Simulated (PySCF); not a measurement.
Job file and geometry (Å, from GFN2-xTB) of an NMR shielding run on `InChI=1S/C4H11GeN/c1-3-5-4-6-2/h3,6H,1,4-5H2,2H3`, PySCF, GIAO PBE0/pcSseg-1 NMR shielding, non-relativistic, gas phase; density fitting, a coarse starting grid and PySCF grid level 2 are the driver's defaults:

```
$ OMP_NUM_THREADS=1 python probes_run.py task.json out

{"job": {"kind": "nmr", "xc": "PBE0", "basis": "pcSseg-1"}, "charge": 0, "multiplicity": 1}
C      2.157732    -0.483534    -1.037581
C      1.967884     0.644799    -0.374766
Ge     0.633256     0.905798     1.036441
C     -0.787535    -0.524179     1.219528
N     -1.973880    -0.387409     0.414095
C     -1.691621    -0.352683    -1.001654
H      2.912057    -0.591148    -1.803238
H      1.558891    -1.360095    -0.843261
H      2.591300     1.499809    -0.605910
H     -0.002464     2.267669     0.829252
H      1.377061     1.052907     2.343140
H     -0.329132    -1.490156     0.989139
H     -1.092133    -0.559464     2.267864
H     -2.468827     0.459263     0.681363
H     -0.975253     0.441071    -1.277436
H     -2.618923    -0.198479    -1.550098
H     -1.265410    -1.312140    -1.296788
```

Question: What does the program print?

Answer: 
```
coarse grid: 60448 points
cycle   1  E = -2289.9016048660  dE = -2.617e-01  |g| = 9.111e-01  |ddm| = 3.625e+00
cycle   2  E = -2289.8695345229  dE =  3.207e-02  |g| = 9.477e-01  |ddm| = 1.042e+00
cycle   3  E = -2289.9762469198  dE = -1.067e-01  |g| = 1.073e-01  |ddm| = 6.909e-01
cycle   4  E = -2289.9781268870  dE = -1.880e-03  |g| = 4.275e-02  |ddm| = 1.215e-01
cycle   5  E = -2289.9785014759  dE = -3.746e-04  |g| = 7.524e-03  |ddm| = 3.940e-02
cycle   6  E = -2289.9785126243  dE = -1.115e-05  |g| = 3.020e-03  |ddm| = 8.077e-03
cycle   7  E = -2289.9785147545  dE = -2.130e-06  |g| = 7.869e-04  |ddm| = 2.675e-03
final grid: 127960 points
cycle   8  E = -2289.9785062440  dE =  1.743e-07  |g| = 1.333e-03  |ddm| = 2.664e-03
cycle   9  E = -2289.9785052775  dE =  9.665e-07  |g| = 2.360e-03  |ddm| = 2.822e-03
cycle  10  E = -2289.9785067057  dE = -1.428e-06  |g| = 1.100e-04  |ddm| = 1.751e-03
cycle  11  E = -2289.9785067084  dE = -2.668e-09  |g| = 2.169e-05  |ddm| = 1.101e-04
cycle  12  E = -2289.9785067084  dE = -7.913e-11  |g| = 3.188e-06  |ddm| = 2.070e-05
converged SCF energy = -2289.9785067084

GIAO shielding tensors (ppm)
atom      isotropic    diamagn.    paramagn.     s11        s22        s33       span
  0 C       46.808     256.053    -209.245    -78.165     53.994    164.594    242.759
  1 C       40.239     259.698    -219.459    -75.621     25.279    171.059    246.681
  2 Ge    1501.368    2756.143   -1254.775   1371.585   1506.450   1626.070    254.484
  3 C      146.104     247.984    -101.880    106.929    138.858    192.526     85.596
  4 N      225.410     319.296     -93.886    192.320    211.802    272.108     79.788
  5 C      144.841     248.846    -104.005    121.758    133.107    179.659     57.901
  6 H       25.220      28.690      -3.470     22.205     24.474     28.981      6.777
  7 H       25.484      33.820      -8.336     21.559     24.395     30.497      8.938
  8 H       24.817      30.528      -5.712     22.654     23.776     28.020      5.366
  9 H       27.676      30.427      -2.751     22.081     22.623     38.324     16.243
 10 H       27.627      29.645      -2.018     21.280     22.517     39.085     17.805
 11 H       28.589      31.352      -2.764     23.483     28.480     33.802     10.319
 12 H       28.409      29.845      -1.435     21.971     28.495     34.762     12.790
 13 H       31.870      33.016      -1.146     23.291     31.403     40.915     17.625
 14 H       29.083      32.587      -3.504     25.014     29.555     32.681      7.668
 15 H       28.951      29.188      -0.237     24.460     26.562     35.831     11.371
 16 H       29.434      31.212      -1.779     26.060     27.169     35.073      9.013
```

Relativistic effects, spin–orbit coupling among them, are left out; they matter for Ge and for the light atoms bonded to it.

Size and cost of the density-fitted run: 181 basis functions, 32 s wall time on 1 thread of an Arm Neoverse V1, shared host; peak memory 0.96 GiB.
